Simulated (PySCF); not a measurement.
Isomers of CH8Si3. Isolated molecules, 0 K electronic values unless said otherwise. One relaxed conformer stands for each flexible species; it need not be the lowest. Strings in code marks are SMILES.

The four lowest singlet excitations (Tamm–Dancoff). Calculation: PBE0-D3(BJ)/def2-TZVP in PySCF. Excitations are Tamm–Dancoff values on a coarser integration grid. The basis has no diffuse functions, so Rydberg states are missing or too high.

| state | energy (eV) | wavelength (nm) | oscillator strength |
|---|---|---|---|
| S1 | 3.94 | 314 | 0.002 |
| S2 | 4.23 | 293 | 0.422 |
| S3 | 5.01 | 247 | 0.000 |
| S4 | 5.21 | 238 | 0.001 |

Identify which member gives these states.
A) `C=[Si]([SiH3])[SiH3]`
B) `[SiH3][Si@@H]1C[SiH2]1`
C) `C1[SiH2][SiH2][SiH2]1`
D) `C[Si](=[SiH2])[SiH3]`

D, `C[Si](=[SiH2])[SiH3]`
